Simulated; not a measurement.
`CC(C)[Si]N` + HBr → `N[Si]Br` + `CCC`  (ligand exchange at the Si–C bond)

Calculated with an electronic-structure code (gas phase, PBE0-D4/def2-TZVP geometries, no zero-point term in ΔE). CCSD(T)/CBS adds triple-zeta CCSD(T) − MP2 to the extrapolated MP2 energy (def2 sets, frozen cores). Functionals use def2-TZVPP. B3LYP here is the variant with VWN-RPA as its local correlation; programs differ in this. For Br outer-core shells are correlated without core-valence functions, which leaves a few kJ/mol of doubt a bond. Scalar relativity is left out up to krypton. One conformer a species, not always the lowest.

| level | ΔE (kcal/mol) | difference from CCSD(T)/CBS |
| --- | --- | --- |
| LDA (SPW92) | -35.4 | 1.9 |
| PBE-D4 | -37.3 | 0.0 |
| revPBE-D4 | -36.2 | 1.1 |
| BLYP-D4 | -37.6 | -0.3 |
| r2SCAN-D4 | -38.7 | -1.4 |
| B97M-V | -38.5 | -1.2 |
| PBE0-D4 | -37.9 | -0.6 |
| B3LYP-D4 | -38.4 | -1.1 |
| r2SCAN0-D4 | -39.0 | -1.7 |
| BHLYP-D4 | -39.5 | -2.2 |
| CAM-B3LYP-D4 | -37.9 | -0.6 |
| ωB97X-V | -37.6 | -0.3 |
| ωB97M-V | -38.2 | -0.9 |
| B2PLYP | -39.5 | -2.2 |
| PBE-QIDH | -38.4 | -1.1 |
| PBE | -38.9 | -1.6 |
| revPBE | -40.2 | -2.9 |
| BLYP | -40.8 | -3.5 |
| r2SCAN | -39.2 | -1.9 |
| PBE0 | -39.3 | -2.0 |
| B3LYP | -40.8 | -3.5 |
| r2SCANh | -39.4 | -2.1 |
| r2SCAN0 | -39.6 | -2.3 |
| BHLYP | -41.2 | -3.9 |
| CAM-B3LYP | -39.4 | -2.1 |
| LC-ωPBE | -37.8 | -0.5 |
| RPA@PBE/def2-TZVPP | -35.2 | 2.1 |
| MP2/def2-SVP | -36.6 | 0.7 |
| CCSD/def2-SVP | -36.3 | 1.0 |
| CCSD(T)/def2-SVP | -35.6 | 1.7 |
| HF/def2-TZVPP | -43.2 | -5.9 |
| MP2/def2-TZVPP | -37.1 | 0.2 |
| SCS-MP2/def2-TZVPP | -37.6 | -0.3 |
| CCSD/def2-TZVPP | -36.9 | 0.4 |
| CCSD(T)/def2-TZVPP | -36.2 | 1.1 |
| HF/def2-QZVPP | -43.0 | -5.7 |
| MP2/def2-QZVPP | -37.7 | -0.4 |
| SCS-MP2/def2-QZVPP | -38.1 | -0.8 |
| HF/CBS(def2) | -43.0 | -5.7 |
| MP2/CBS(def2) | -38.2 | -0.9 |
| CCSD(T)/CBS | -37.3 | 0 |

(1) What do rigid-rotor, harmonic-oscillator terms from PBE0-D4/def2-TZVP frequencies (298.15 K, 1 bar) make of the CCSD(T)/CBS value? (An estimate is asked.)

Largest T1 diagnostic among the species: 0.012.

Answers

(1) Computed: ΔZPE = +3.1 kcal/mol, ΔH = -34.8 kcal/mol, ΔS = 15 J/(mol·K), ΔG = -35.9 kcal/mol. Modes under 50 cm⁻¹ make the entropy rough.

Leaving LDA and LC-ωPBE aside and taking each functional with its dispersion term where it has one, the values spread over 3.3 kcal/mol, from BHLYP-D4 to revPBE-D4. LDA lies +3.5 kcal/mol from PBE without D4. The D4 term adds +2.4 kcal/mol with B3LYP and +1.4 kcal/mol with PBE0; it sums over pairs of atoms, weighted by their polarisabilities, and B3LYP, whose exchange is more repulsive, gets the larger term.

CCSD(T)/CBS has its own doubt, a few kJ/mol and more with outer-core shells, so smaller differences from it don't rank the levels.

Wall times of runs on species here (2 to 14 atoms): LC-wPBE/def2-TZVPP single point (2 runs), 0.55 to 1.2 s each; PBE0-D4/def2-TZVPP single point (4 runs), 0.5 to 3.4 s each; CAM-B3LYP-D4/def2-TZVPP single point (4 runs), 0.53 to 4 s each; wB97X-V/def2-TZVPP single point (4 runs), 1.1 to 9 s each; wB97M-V/def2-TZVPP single point (4 runs), 1.5 to 13 s each; PBE0-D4/def2-TZVP vibrational analysis (4 runs), 3.5 s to 3.3 min each. They ran on 2 to 4 threads of various AMD EPYC and Arm Neoverse processors (where recorded). Some hosts were shared, and the program was a development build.
